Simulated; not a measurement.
`BCCCCl` and `[SiH3][AlH][CH2]CCl` differ in one atom or group.

PBE0-D4/def2-TZVP geometries, multiplicity 1. Each molecule was computed in one conformer, which needn't be the lowest.

```json
{"property": "size of the dipole moment (PBE/def2-TZVPP) / D", "`BCCCCl`": "1.72"}
{"property": "HOMO–LUMO gap (B3LYP/def2-TZVPP) / eV", "`BCCCCl`": "6.53"}
{"property": "HOMO–LUMO gap (PBE0/def2-TZVPP) / eV", "`BCCCCl`": "7.03"}
{"property": "LUMO energy (PBE0/def2-TZVPP) / eV", "`BCCCCl`": "-1.32"}
{"property": "LUMO energy (PBE/def2-TZVPP) / eV", "`BCCCCl`": "-2.35"}
{"property": "HOMO energy (PBE/def2-TZVPP) / eV", "`BCCCCl`": "-6.95"}
```

(1) Give the same properties after the change, and the shifts. (Best estimate.)

Results:

(1) The calculation gave: 
| property | `[SiH3][AlH][CH2]CCl` | shift |
| --- | --- | --- |
| size of the dipole moment (PBE/def2-TZVPP) / D | 1.70 | -0.02 |
| HOMO–LUMO gap (B3LYP/def2-TZVPP) / eV | 5.10 | -1.43 |
| HOMO–LUMO gap (PBE0/def2-TZVPP) / eV | 5.50 | -1.53 |
| LUMO energy (PBE0/def2-TZVPP) / eV | -2.06 | -0.74 |
| LUMO energy (PBE/def2-TZVPP) / eV | -2.81 | -0.46 |
| HOMO energy (PBE/def2-TZVPP) / eV | -6.43 | 0.52 |

With PBE0 the HOMO rises by 0.79 eV and the LUMO falls by 0.74 eV, so the gap narrows by about 1.53 eV. PBE moves the HOMO by 0.52 eV and ωB97M-V by 1.09 eV. Dipoles are sizes alone; their direction can turn.

B3LYP here is the variant with VWN-RPA as its local correlation; programs differ in this.

Positive LUMOs are unbound, so they and the gaps depend on the basis.

Wall times of runs on species here (13 atoms): PBE0-D4/def2-TZVPP single point (2 runs), 3.3 to 4.9 s each; wB97M-V/def2-TZVPP single point (2 runs), 13 to 18 s each; PBE0-D4/def2-TZVP relaxation (2 runs), 33 to 36 s each. They ran on 4 threads of Arm Neoverse V1 or Arm Neoverse V2. The hosts were shared, and the program was a development build.
